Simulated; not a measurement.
`N=C[CH2][SnH3]` → 2 C• + 7 H• + N• + Sn•  (atomization)

Isolated molecules relaxed with PBE0-D4/def2-TZVP; ΔE leaves out vibrations. CBS: MP2 limit from def2 TZ/QZ plus the TZ coupled-cluster correction, frozen cores. This one scheme is used for every species, atoms too. Functionals use def2-TZVPP. B3LYP here is the variant with VWN-RPA as its local correlation; programs differ in this. Open shells (•) are unrestricted, without spin–orbit coupling. Spin–orbit coupling would lower the free atoms: a little for C; strongly for Sn. Elements past krypton have def2 core potentials. Bonds to Sn are less sure, by a few kJ/mol each and by 10 to 20 or more in all where they break to atoms, as the def2 sets lack core-valence functions. Each species was taken in one conformer, which may not be the lowest.

CCSD(T)/CBS gives +886.2 kcal/mol.

Task: Another level gave +863.5 kcal/mol. Which?
A. B2PLYP/def2-TZVPP
B. PBE0/def2-TZVPP
C. CCSD(T)/def2-TZVPP
D. B3LYP-D4/def2-TZVPP

Result: C. CCSD(T)/def2-TZVPP 863.5, B3LYP-D4 885.6, PBE0 879.7, B2PLYP 873.5 kcal/mol.

Largest T1 diagnostic among the species: 0.013.

In def2-TZVPP, CCSD(T) changes the Hartree–Fock value by +241.6 kcal/mol (the triples alone add +14.1 kcal/mol) and MP2 changes it by +242.4 kcal/mol; breaking electron pairs costs correlation energy, which Hartree–Fock lacks. From PBE to PBE0 (25 % exact exchange), in def2-TZVPP and without D4, ΔE moves by −15.5 kcal/mol: exact exchange takes away binding that semilocal exchange gives to molecules. The D4 term adds +8.1 kcal/mol with B3LYP and +4.3 kcal/mol with PBE0; it sums over pairs of atoms, weighted by their polarisabilities, and B3LYP, whose exchange is more repulsive, gets the larger term.

For atomizations the MP2-based limit and the directly extrapolated one differ by several kJ/mol either way, and by 10 to 25 for some Ge, Se and Sn compounds, so smaller differences from it don't rank the levels.

Wall-clock times of runs on species here (11 atoms): PBE0-D4/def2-TZVPP single point, 2.6 s; B3LYP-D4/def2-TZVPP single point, 4.2 s; PBE0-D4/def2-TZVP relaxation, 25 s; CCSD(T)/def2-TZVPP single point, 2.7 min. They ran on 4 threads of Arm Neoverse V1. The hosts were shared, and the program was a development build.
